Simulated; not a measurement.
The dubnium ion Db4+, configuration [Rn] 5f14 6d1. Calculated with a radial shooting solver on a logarithmic mesh with Libxc functionals: Dirac Kohn-Sham, PBE, spin-unpolarised, spherical densities, point nucleus; open shells fill j = l - 1/2 first.

Normalised radial functions P(r) = r R(r) (large component), r in bohr:

r,5f5/2
0.001376,0.0000
0.001865,0.0000
0.002527,0.0000
0.003398,0.0000
0.004605,0.0000
0.006241,0.0001
0.008458,0.0002
0.01137,0.0007
0.01541,0.0018
0.02089,0.0051
0.02831,0.0134
0.03806,0.0330
0.05158,0.0777
0.0699,0.1668
0.09474,0.3157
0.1274,0.4998
0.1726,0.6340
0.234,0.5444
0.3171,0.1119
0.4263,-0.5263
0.5777,-1.0510
0.783,-1.1496
1.061,-0.8825
1.427,-0.5198
1.934,-0.2276
2.621,-0.0703
3.552,-0.0135
4.775,-0.0014
6.471,-0.0001

5f5/2: eigenvalue -64.238 eV, 1 radial node at r = 0.335 bohr, <r> = 0.882 bohr, 90 % of the charge inside 1.37 bohr.

Run time: the run behind this needed 0.25 s (wall time) on one thread (processor not recorded).
